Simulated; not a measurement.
Reaction (formal exchange of groups at a C–C bond): `CC(F)Cl` + `BC` → `CBC(F)Cl` + CH₄

Gas-phase electronic energies from the program, PBE0-D4/def2-TZVP geometries. CBS: MP2 limit from def2 TZ/QZ plus the TZ coupled-cluster correction, frozen cores. This one scheme is used for every species. Functionals use def2-TZVPP. One conformer a species, not always the lowest. Close contacts that the SMILES don't draw, and that count in the energies: Cl···B 2.39 Å in `CBC(F)Cl`.

`CC(F)Cl`:

Z-matrix (Å, degrees):
```
C
C 1 1.499
H 1 1.090 2 110.2
H 1 1.092 2 109.1 3 119.8
H 1 1.090 2 110.0 3 -120.4
F 2 1.363 1 110.1 3 -179.0
Cl 2 1.783 1 111.1 3 60.8
H 2 1.091 1 113.3 3 -58.2
```

`BC`:

Cartesian coordinates in Å:
```
B 0.732 -0.241 0.422
C -0.513 0.201 -0.385
H 1.096 -1.383 0.418
H 1.320 0.536 1.122
H -0.743 -0.413 -1.257
H -1.346 0.039 0.324
H -0.547 1.260 -0.644
```

`CBC(F)Cl`:

Cartesian coordinates in Å:
```
C -0.021 1.316 -0.377
B -0.163 0.106 0.586
C 0.315 -1.326 0.172
F 1.142 -1.444 -0.893
Cl -1.397 -1.718 -0.332
H -0.874 1.995 -0.332
H 0.841 1.896 -0.015
H 0.184 1.047 -1.413
H -0.613 0.203 1.689
H 0.585 -2.075 0.914
```

CH₄:

```xyz
5

C     0.000    0.000    0.000
H    -0.374    0.384   -0.949
H     0.185   -1.070   -0.088
H    -0.739    0.178    0.781
H     0.929    0.509    0.256
```

```csv
level,ΔE (kJ/mol)
PBE-D4,-52.3
ωB97M-V,-42.2
PBE,-49.7
PBE0,-43.1
HF/def2-TZVPP,-20.3
MP2/def2-TZVPP,-41.6
CCSD/def2-TZVPP,-36.7
MP2/CBS(def2),-40.4
```

What does CCSD(T)/CBS give? (An estimate is asked.)

The calculation gave: -39.6 kJ/mol. The listed levels differ from it by -12.7, -2.6, -10.1, -3.5, 19.3, -2.0, 2.9, -0.8 kJ/mol.

Largest T1 diagnostic among the species: 0.012.

In def2-TZVPP, CCSD(T) changes the Hartree–Fock value by −20.5 kJ/mol (the triples alone add −4.1 kJ/mol) and MP2 changes it by −21.4 kJ/mol. From PBE to PBE0 (25 % exact exchange), in def2-TZVPP and without D4, ΔE moves by +6.6 kJ/mol.

CCSD(T)/CBS has its own doubt, a few kJ/mol and more with outer-core shells, so smaller differences from it don't rank the levels.

Wall-clock times of runs on species here (5 to 10 atoms): PBE0-D4/def2-TZVPP single point (4 runs), 0.25 to 2.1 s each on 2 to 4 threads; PBE-D4/def2-TZVPP single point (4 runs), 0.3 to 2 s each on 2 to 4 threads; B97M-V/def2-TZVPP single point (3 runs), 1 to 6 s each on 2 threads; PBE0-D4/def2-TZVP relaxation (4 runs), 0.85 to 32 s each on 2 to 4 threads; CCSD(T)/def2-TZVPP single point (4 runs), 0.55 to 85 s each on 2 to 4 threads; PBE0-D4/def2-TZVP vibrational analysis (3 runs), 1.7 to 86 s each on 2 threads. The processor was Arm Neoverse V2 (where recorded). Some hosts were shared, and the program was a development build.
